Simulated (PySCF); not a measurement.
Cost against size for one kind of job: TDDFT wB97X-D/def2-SVPD, vertical, gas phase, core orbitals frozen in the response in PySCF; work: 10 singlets by full TDDFT, 4 Tamm–Dancoff triplets, polarisability, ΔSCF ions. Hardware: Arm Neoverse V1, one thread, no GPU (shared host). Times come from a shared host and carry two figures at best.

```json
{"species (SMILES)": "N#CC(N)=O", "atoms": "7", "electrons": "36", "basis functions": "119", "SCF cycles": "16", "wall time": "32 s"}
{"species (SMILES)": "C[SiH2]CC[SiH3]", "atoms": "17", "electrons": "58", "basis functions": "204", "SCF cycles": "12", "wall time": "61 s"}
{"species (SMILES)": "COC(=O)C1CC1", "atoms": "15", "electrons": "54", "basis functions": "210", "SCF cycles": "14", "wall time": "4.1 min"}
{"species (SMILES)": "CS[Si@@H]([SiH3])[SiH2]Cl", "atoms": "15", "electrons": "90", "basis functions": "218", "SCF cycles": "12", "wall time": "?"}
{"species (SMILES)": "[SiH3]O[Si@@H]([SiH3])[SiH2][SiH3]", "atoms": "18", "electrons": "90", "basis functions": "239", "SCF cycles": "12", "wall time": "?"}
{"species (SMILES)": "Cc1ccccc1C", "atoms": "18", "electrons": "58", "basis functions": "240", "SCF cycles": "12", "wall time": "3.0 min"}
```

Estimate the withheld figures.

`CS[Si@@H]([SiH3])[SiH2]Cl`: 2.6 min; `[SiH3]O[Si@@H]([SiH3])[SiH2][SiH3]`: 2.8 min.

With all rows, how does the wall time grow with the number of basis functions N?

A straight line through log(time) against log(N) has slope 2.5 between N = 119 and 240, and the rows scatter about it by a factor of about 1.6 (standard error of the fit). This is a fit to these rows, whose iteration counts differ, not the method's formal scaling.

Which species took longest, and how many times the shortest run?

`COC(=O)C1CC1`, at 4.1 min: about 7.7 times the shortest (32 s).
